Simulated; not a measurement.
`C[SiH2][SiH](O)F` + H₂ → `C[SiH2][SiH2]F` + H₂O at 298.15 K and 1 bar (hydrogenolysis of the Si–O bond).

Gas-phase electronic energies from the program, PBE0-D4/def2-TZVP geometries. CBS: MP2 limit from def2 TZ/QZ plus the TZ coupled-cluster correction, frozen cores. This one scheme is used for every species. One conformer a species, not always the lowest.

```tsv
species	CCSD(T)/CBS energy (Eh)	H − E (kJ/mol)	S (J/(mol·K))
`C[SiH2][SiH](O)F`	-795.51430	235.1	379.1
H₂	-1.17544	35.1	130.4
`C[SiH2][SiH2]F`	-720.27653	214.7	350.6
H₂O	-76.37941	66.4	188.7
```

H − E and S are ideal-gas, rigid-rotor, harmonic terms from PBE0-D4/def2-TZVP, for one conformer and one mirror image of each species. The MP2-based limit puts H₂ 0.8 mEh under its directly extrapolated value; such offsets cancel only in part. 1 Eh = 2625.50 kJ/mol, R = 8.31446 J/(mol·K).

Problem. By hand: ΔE, ΔH, ΔS and ΔG.

Solution. ΔE = (-720.27653) + (-76.37941) − (-795.51430) − (-1.17544) = 0.03380 Eh = 88.7 kJ/mol. Δ(H − E) = 214.7 + 66.4 − 235.1 − 35.1 = 10.9, so ΔH = 99.6 kJ/mol. ΔS = 350.6 + 188.7 − 379.1 − 130.4 = 29.8 J/(mol·K). ΔG = 99.6 − 298.15 × (29.8)/1000 = 90.7 kJ/mol.

Problem. By hand: the equilibrium constant, and the temperature at which ΔG would vanish if ΔH and ΔS stayed fixed.

Solution. log₁₀ K = −ΔG/(RT ln 10) = -15.9. ΔG = 0 at ΔH/ΔS = 3342 K, far beyond where these terms or the molecules hold.

ΔH outweighs TΔS. A doubt of 5 kJ/mol in ΔE shifts log₁₀ K by 0.9 here. Other conformers and mirror images would add mixing entropy, several J/(mol·K) or more a flexible species. Modes under 60 cm⁻¹, often nearly free rotors, make the harmonic entropy too high. These are equilibria of isolated gas molecules and say nothing of rates. Largest T1 diagnostic: 0.012 (customary marks: 0.02 for closed shells, 0.045 for open ones).

Wall-clock times of runs on species here (2 to 12 atoms): PBE0-D4/def2-TZVP relaxation (4 runs), 0.15 to 51 s each; PBE0-D4/def2-TZVP vibrational analysis (4 runs), 0.15 s to 4.6 min each. They ran on 2 to 4 threads of AMD EPYC 7B13 or Arm Neoverse N1 (where recorded). Some hosts were shared, and the program was a development build.
